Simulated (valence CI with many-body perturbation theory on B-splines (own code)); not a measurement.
## Ra82+: electric-dipole lines

Method: configuration interaction combined with many-body perturbation theory (CI+MBPT): four valence electrons over a frozen Dirac-Fock core [He], a basis of 11 s, 11 p, 10 d, 8 f, 5 g, 2 h functions for each j, with the one-electron correlation potential Σ1, the two-electron term Σ2, the three-electron term Σ3, Breit, model QED; selected CI, second order for the rest, scaled by the run's own slope (own B-spline code, finite nucleus).

No measured spectrum was set against this ion. As an estimate, large intervals hold to a few tenths of a per cent, small ones and those within an open d or f shell to about a per cent. Among the levels kept, up to 1100 cm⁻¹ of a level comes from second order outside the variational space, and about a tenth of that is noise between levels of different J, which matters for small intervals.

Lines 101 to 150 of 600 in falling wavelength, among levels below 185480 × 10³ cm⁻¹, chosen from the strongest by gf and those to the six lowest levels. Wavelengths and rates use the calculated energies. Electric multipoles are in the length gauge, E1 and E2 with the static RPA response of the core. Weak lines are less certain than strong ones. Lines between different terms over intervals too small for the method are left out, as are lines whose strength nearly cancels.

Levels are named by their leading jj configuration (3d3/2^4 stands for four electrons in 3d with j = 3/2), which in mixed levels can hold well under half, so a name can repeat and another be missing. Letters in brackets count levels of one name in rising energy.

```csv
λ vac (nm),Upper,Lower,A (s⁻¹),S (a.u.) with core polarisation,S without
1.187,(2p1/2^2 2p3/2 3d3/2) J=2,(2p1/2^2 2p3/2 3p1/2) J=2,2.64e+12,1.09e-02,1.09e-02
1.186,(2p1/2^2 2p3/2 3d3/2) J=2,(2p1/2^2 2p3/2 3p1/2) J=1,2.70e+12,1.11e-02,1.11e-02
1.185,(2s 2p1/2 2p3/2 3d3/2) J=2 [a],(2s 2p1/2 2p3/2 3p1/2) J=2 [a],2.60e+12,1.07e-02,1.07e-02
1.184,(2s 2p1/2^2 3d3/2) J=1,(2s 2p1/2^2 3p1/2) J=0,3.64e+12,8.95e-03,8.95e-03
1.182,(2s 2p1/2^2 3d3/2) J=1,(2s 2p1/2^2 3p1/2) J=1,1.88e+12,4.61e-03,4.61e-03
1.179,(2s 2p1/2 2p3/2 3d3/2) J=1 [a],(2s 2p1/2 2p3/2 3p1/2) J=2 [a],9.26e+11,2.25e-03,2.25e-03
1.178,(2s^2 2p3/2 3d3/2) J=3,(2s^2 2p3/2 3p1/2) J=2,5.40e+12,3.05e-02,3.05e-02
1.178,(2s 2p1/2 2p3/2 3d3/2) J=2 [c],(2s 2p1/2 2p3/2 3p1/2) J=2 [c],1.29e+12,5.22e-03,5.22e-03
1.177,(2s 2p1/2^2 3p3/2) J=1,(2s 2p1/2^2 3s) J=0,5.32e+12,1.29e-02,1.29e-02
1.177,(2p1/2^2 2p3/2 3d3/2) J=3,(2p1/2^2 2p3/2 3p1/2) J=2,5.48e+12,3.09e-02,3.09e-02
1.177,(2s 2p1/2 2p3/2 3p3/2) J=1 [a],(2s 2p1/2 2p3/2 3s) J=1 [a],6.26e+12,1.51e-02,1.51e-02
1.176,(2s 2p1/2 2p3/2 3d3/2) J=2 [c],(2s 2p1/2 2p3/2 3p1/2) J=1 [b],3.94e+12,1.58e-02,1.58e-02
1.176,(2s 2p1/2^2 3d3/2) J=2,(2s 2p1/2^2 3p1/2) J=1,5.42e+12,2.17e-02,2.17e-02
1.174,(2s 2p1/2 2p3/2 3d3/2) J=3 [c],(2s 2p1/2 2p3/2 3p1/2) J=2 [c],5.45e+12,3.05e-02,3.05e-02
1.173,(2s 2p1/2 2p3/2 3d3/2) J=3 [a],(2s 2p1/2 2p3/2 3p1/2) J=2 [a],4.92e+12,2.74e-02,2.74e-02
1.173,(2s 2p1/2 2p3/2 3d3/2) J=2 [a],(2s 2p1/2 2p3/2 3p1/2) J=1 [a],2.72e+12,1.08e-02,1.08e-02
1.173,(2p1/2^2 2p3/2 3p3/2) J=1,(2p1/2^2 2p3/2 3s) J=1,6.22e+12,1.48e-02,1.49e-02
1.172,(2s^2 2p1/2 3d3/2) J=2,(2s^2 2p1/2 3p1/2) J=1,5.47e+12,2.18e-02,2.18e-02
1.172,(2s^2 2p3/2 3d3/2) J=1,(2s^2 2p3/2 3p1/2) J=2,9.55e+11,2.27e-03,2.27e-03
1.171,(2s^2 2p3/2 3d3/2) J=1,(2s^2 2p3/2 3p1/2) J=1,4.51e+12,1.07e-02,1.07e-02
1.170,(2p1/2^2 2p3/2 3d3/2) J=1,(2p1/2^2 2p3/2 3p1/2) J=2,9.77e+11,2.32e-03,2.32e-03
1.170,(2p1/2^2 2p3/2 3d3/2) J=1,(2p1/2^2 2p3/2 3p1/2) J=1,4.62e+12,1.09e-02,1.09e-02
1.169,(2s 2p1/2 2p3/2 3d3/2) J=4,(2s 2p1/2 2p3/2 3p1/2) J=3,5.47e+12,3.88e-02,3.88e-02
1.169,(2s 2p1/2 2p3/2 3p3/2) J=2 [b],(2s 2p1/2 2p3/2 3s) J=2 [b],4.69e+12,1.85e-02,1.85e-02
1.167,(2s 2p1/2 2p3/2 3d3/2) J=1 [a],(2s 2p1/2 2p3/2 3p1/2) J=1 [a],4.68e+12,1.10e-02,1.10e-02
1.166,(2s 2p1/2 2p3/2 3p3/2) J=2 [c],(2s 2p1/2 2p3/2 3s) J=2 [c],9.68e+11,3.78e-03,3.78e-03
1.165,(2s^2 2p3/2 3p3/2) J=1,(2s^2 2p3/2 3s) J=1,6.79e+12,1.59e-02,1.59e-02
1.164,(2s 2p1/2 2p3/2 3d3/2) J=1 [c],(2s 2p1/2 2p3/2 3p1/2) J=1 [b],1.37e+12,3.20e-03,3.20e-03
1.164,(2s 2p1/2 2p3/2 3d3/2) J=1 [c],(2s 2p1/2 2p3/2 3p1/2) J=0,3.71e+12,8.67e-03,8.67e-03
1.164,(2s 2p1/2 2p3/2 3p3/2) J=2 [c],(2s 2p1/2 2p3/2 3s) J=1 [c],7.01e+12,2.72e-02,2.72e-02
1.163,(2s 2p1/2 2p3/2 3p3/2) J=3 [c],(2s 2p1/2 2p3/2 3s) J=2 [c],7.05e+12,3.83e-02,3.83e-02
1.162,(2s^2 2p3/2 3d3/2) J=0,(2s^2 2p3/2 3p1/2) J=1,5.58e+12,4.32e-03,4.32e-03
1.162,(2s 2p1/2 2p3/2 3d3/2) J=0 [a],(2s 2p1/2 2p3/2 3p1/2) J=1 [a],5.77e+12,4.47e-03,4.47e-03
1.161,(2p1/2^2 2p3/2 3d3/2) J=0,(2p1/2^2 2p3/2 3p1/2) J=1,5.73e+12,4.42e-03,4.42e-03
1.159,(2p1/2^2 2p3/2 3p3/2) J=1,(2p1/2^2 2p3/2 3s) J=2,1.35e+12,3.11e-03,3.11e-03
1.159,(2p1/2^2 2p3/2 3p3/2) J=3,(2p1/2^2 2p3/2 3s) J=2,7.57e+12,4.07e-02,4.07e-02
1.159,(2s 2p1/2 2p3/2 3d3/2) J=3 [b],(2s 2p1/2 2p3/2 3p1/2) J=3,2.73e+12,1.47e-02,1.47e-02
1.158,(2s 2p1/2 2p3/2 3p3/2) J=4,(2s 2p1/2 2p3/2 3s) J=3,6.77e+12,4.67e-02,4.67e-02
1.156,(2s 2p1/2 2p3/2 3p3/2) J=2 [a],(2s 2p1/2 2p3/2 3s) J=1 [a],3.62e+12,1.38e-02,1.38e-02
1.154,(2s^2 2p3/2 3p3/2) J=3,(2s^2 2p3/2 3s) J=2,8.52e+12,4.52e-02,4.52e-02
1.154,(2s 2p1/2 2p3/2 3p3/2) J=3 [b],(2s 2p1/2 2p3/2 3s) J=2 [b],3.05e+12,1.62e-02,1.62e-02
1.153,(2s^2 2p3/2 3p3/2) J=1,(2s^2 2p3/2 3s) J=2,1.47e+12,3.32e-03,3.32e-03
1.151,(2s 2p1/2 2p3/2 3p3/2) J=3 [a],(2s 2p1/2 2p3/2 3s) J=2 [a],8.45e+12,4.45e-02,4.45e-02
1.149,(2s 2p1/2 2p3/2 3d3/2) J=2 [b],(2s 2p1/2 2p3/2 3p1/2) J=3,1.41e+12,5.30e-03,5.30e-03
1.147,(2s 2p1/2 2p3/2 3p3/2) J=1 [b],(2s 2p1/2 2p3/2 3s) J=2 [b],6.88e+12,1.54e-02,1.54e-02
1.144,(2s 2p1/2 2p3/2 3d3/2) J=2 [d],(2s 2p1/2 2p3/2 3p1/2) J=2 [c],1.48e+12,5.48e-03,5.48e-03
1.144,(2s 2p1/2 2p3/2 3d3/2) J=1 [d],(2s 2p1/2 2p3/2 3p1/2) J=2 [c],9.81e+11,2.17e-03,2.17e-03
1.143,(2s 2p1/2 2p3/2 3d3/2) J=2 [d],(2s 2p1/2 2p3/2 3p1/2) J=1 [b],6.13e+11,2.26e-03,2.26e-03
1.142,(2s 2p1/2 2p3/2 3d3/2) J=1 [d],(2s 2p1/2 2p3/2 3p1/2) J=1 [b],1.55e+12,3.42e-03,3.42e-03
1.142,(2s^2 2p1/2 3d3/2) J=1,(2s^2 2p1/2 3p1/2) J=1,2.11e+12,4.65e-03,4.66e-03
```

The calculation behind this took 90 s (wall time) on one thread of Arm Neoverse V2. The host was shared, so the time is rough.
